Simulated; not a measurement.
Ac V, 85 electrons, occupied as [Hg] 6p5. All-electron calculation, scalar-relativistic Kohn-Sham, SCAN, spin-polarised, spherical densities, finite nucleus; open shells are filled with parallel spins first (spin-orbit coupling, left out, can overturn this in heavy ions); meta-GGA in the generalised Kohn-Sham scheme; Fermi nuclear charge, rms radius 5.6697 fm. Program: a radial shooting solver on a logarithmic mesh with Libxc functionals.

Normalised radial functions P(r) = r R(r), r in bohr:

```
   r/bohr * 5p up, o 5d up, + 6s up (the largest magnitude, 1.35, reaches the edge; | marks zero, & curves that meet)
 0.001571                             & +
 0.002112                             & +
 0.002839                             & +
 0.003817                             o*+
 0.005091                             o*+
 0.006844                             o &
 0.009202                             o +*
  0.01227                             o+  *
   0.0165                             +o   *
  0.02219                           + |o     *
  0.02959                          +  | o     *
  0.03978                         +   |   o  *
  0.05349                           + |  *  o
  0.07191                          *  |+      o
  0.09591                    *        |   +    o
    0.129                   *         |    +o
   0.1734                           o*+
   0.2312                   o   +     |          *
   0.3109                o      +     |              *
    0.418                         o   |*  +
   0.5575           *                 |          &
   0.7495  *                          |    +                 o
    1.008         *         +         |                     o
    1.355          +         *        |             o
    1.807            +              * |     o
    2.429                     +       *o
    3.266                           + &
    4.357                             &
    5.857                             &
```

5p up: eigenvalue -213.29 eV, 3 radial nodes at r = 0.0623, 0.179, 0.426 bohr, <r> = 0.804 bohr, 90 % of the charge inside 1.15 bohr. 5d up: eigenvalue -116.27 eV, 2 radial nodes at r = 0.163, 0.452 bohr, <r> = 0.959 bohr, 90 % of the charge inside 1.40 bohr. 6s up: eigenvalue -75.486 eV, 5 radial nodes at r = 0.0163, 0.0666, 0.171, 0.379, 0.836 bohr, <r> = 1.58 bohr, 90 % of the charge inside 2.23 bohr.

Cost: the calculation behind this took 0.38 s (wall time) on one thread (processor not recorded).
